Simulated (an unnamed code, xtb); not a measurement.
# A geometry optimisation of C3H10AlB with r2SCAN-D4/def2-SVP

The starting geometry of this gas-phase singlet was built from a drawn formula by distance geometry and a force field; its bonds are those of `B[C@@H](C)[AlH][CH3]`.

```yaml
atoms:
  - { symbol: C, position_ang: [-0.3613, -1.3182, 1.2140] }
  - { symbol: C, position_ang: [-1.0626, -0.6622, 2.4180] }
  - { symbol: C, position_ang: [2.5740, -0.1465, -0.1854] }
  - { symbol: Al, position_ang: [1.6013, -1.0979, 1.3111] }
  - { symbol: B, position_ang: [-0.6854, -2.8662, 1.1163] }
  - { symbol: H, position_ang: [-1.2200, -3.3188, 0.1386] }
  - { symbol: H, position_ang: [-0.4595, -3.6083, 1.9469] }
  - { symbol: H, position_ang: [-0.7428, -0.7914, 0.3081] }
  - { symbol: H, position_ang: [-2.1732, -0.8450, 2.3614] }
  - { symbol: H, position_ang: [-0.8194, 0.4360, 2.4297] }
  - { symbol: H, position_ang: [-0.7165, -1.1228, 3.3630] }
  - { symbol: H, position_ang: [2.4275, -1.7201, 2.4667] }
  - { symbol: H, position_ang: [3.0849, 0.7660, 0.2694] }
  - { symbol: H, position_ang: [3.2997, -0.7982, -0.6692] }
  - { symbol: H, position_ang: [1.8447, 0.2340, -0.9041] }
```

Question: Predict what it relaxes into with r2SCAN-D4/def2-SVP.

Answer: A new bond forms, giving a structure with H6 bridging B5 and Al4, given below by its coordinates. Distances that change by over a tenth: Al4–H6 (3.78 → 1.96 Å). Contacts that close: Al4–B5 (2.90 → 2.20 Å).

The energy falls by 0.74 eV over 35 steps:

```csv
step,E − E(last) (eV)
1,0.743
5,0.205
9,0.151
12,0.143
16,0.120
20,0.116
24,0.035
27,0.004
31,0.000
35,0.000
```

Final geometry (Å):

```xyz
15

C    -0.5151   -1.1670    1.4092
C    -1.3035   -0.5964    2.5649
C     2.2454   -0.3747   -0.3473
Al    1.5965   -1.4499    1.1488
B    -0.2760   -2.6032    1.1761
H     0.5735   -2.8804    0.2812
H    -0.5739   -3.5285    1.8881
H    -0.3613   -0.4455    0.5832
H    -2.3066   -0.2772    2.2331
H    -0.8259    0.2912    3.0145
H    -1.4415   -1.3429    3.3612
H     2.5937   -2.0608    2.2279
H     2.5011    0.6480   -0.0152
H     3.1703   -0.7995   -0.7740
H     1.5147   -0.2731   -1.1671
```

From the same start GFN2-xTB ends elsewhere, differing in Al4–H6 (2.86 against 1.96 Å here).

No frequencies were run, so the end isn't proven a minimum. Run with the unnamed code, 2.1 min on 2 threads of Intel(R) Xeon(R) Processor @ 2.70GHz, on a shared host.
